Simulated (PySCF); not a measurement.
# Cf⁸⁴⁺ (californium, charge +84): Hartree-Fock from Schrödinger to Dirac-Coulomb-Breit

Occupied: 1s1/2, 2s1/2, 2p1/2, 2p3/2, 3s1/2, 3p1/2. Hartree-Fock calculated with PySCF 2.14 in an even-tempered Gaussian basis (16 s from 16 bohr⁻², ratio 2.7; 14 p from 19 bohr⁻², ratio 2.7), Gaussian nucleus throughout. NR is non-relativistic, sf-X2C the spin-free one-electron X2C Hamiltonian, X2C adds the bare one-electron spin-orbit term, X2C-SNSO screens it by Boettger's factors, DC is four-component Dirac-Coulomb, and the Gaunt and Breit terms are added at first order (total energies over the DC spinors, levels after relaxing the spinors in that mean field). QED terms are absent. Levels marked empty are virtual spinors of this ion; the basis has s and p functions only, so 3d, which can lie below the n = 4 levels, is absent.

| level (eV) | X2C | X2C-SNSO |
| --- | --- | --- |
| 1s1/2 | -144163.8 | -144170.2 |
| 2s1/2 | -34232.7 | -34234.8 |
| 2p1/2 | -33555.1 | -33438.4 |
| 2p3/2 | -28010.8 | -28037.3 |
| 3s1/2 | -13729.2 | -13730.0 |
| 3p1/2 | -13493.4 | -13462.7 |
| 3p3/2 (empty) | -11817.2 | -11824.7 |
| 4s1/2 (empty) | -7133.2 | -7133.4 |

**Question.** Where do the four-component calculations put these levels?

**Answer.** 1s1/2: DC -144407.3, DC+Gaunt -143764.5, DC+Breit -143806.2; 2s1/2: DC -34276.6, DC+Gaunt -34196.7, DC+Breit -34203.8; 2p1/2: DC -33480.0, DC+Gaunt -33347.1, DC+Breit -33358.3; 2p3/2: DC -28062.0, DC+Gaunt -27986.6, DC+Breit -27997.7; 3s1/2: DC -13740.2, DC+Gaunt -13719.6, DC+Breit -13722.2; 3p1/2: DC -13474.1, DC+Gaunt -13439.6, DC+Breit -13443.5; 3p3/2 (empty): DC -11830.2, DC+Gaunt -11811.0, DC+Breit -11814.9; 4s1/2 (empty): DC -7137.1, DC+Gaunt -7129.4, DC+Breit -7130.6 (eV).

```
Hamiltonian  E (hartree)  E − E(DC) (hartree)  CPU seconds
        X2C  -23136.8110              11.5911         0.14
   X2C-SNSO  -23129.4547              18.9474         0.15
         DC  -23148.4021               0.0000          7.5
   DC+Gaunt  -23107.3811              41.0210           13
   DC+Breit  -23110.8895              37.5126           37
```

Weight of the small component: 1s1/2 0.148, 2s1/2 0.0360, 2p1/2 0.0360, 2p3/2 0.0299, 3s1/2 0.0141, 3p1/2 0.0140, 3p3/2 0.0122, 4s1/2 0.00679.

Koopmans' value for the highest occupied level at DC+Breit: 13443.5 eV, against an ionisation energy of 13450 ± 200 eV (theoretical estimate listed by NIST; NIST Atomic Spectra Database, ionization energies); the former lacks relaxation, correlation, QED and recoil.

The whole ladder took 60 s of wall time on 1 thread of Intel(R) Xeon(R) 6975P-C (shared host), launched as `OMP_NUM_THREADS=1 python relrun2.py TASK.json OUT` (a driver that calls PySCF for each Hamiltonian).

Dirac-Coulomb iterations, started from the X2C spinors:

```
with_ssss True, with_gaunt False, with_breit False
light speed = 137.03599967994
init E= -22854.7669494553
cycle= 1 E= -23148.3908146382  delta_E= -294  |g|= 8.83  |ddm|= 0.36
cycle= 2 E= -23148.4020771316  delta_E= -0.0113  |g|= 0.12  |ddm|= 0.0212
cycle= 3 E= -23148.4020856629  delta_E= -8.53e-06  |g|= 0.00281  |ddm|= 0.000874
cycle= 4 E= -23148.4020856683  delta_E= -5.4e-09  |g|= 1.96e-05  |ddm|= 1.8e-05
```
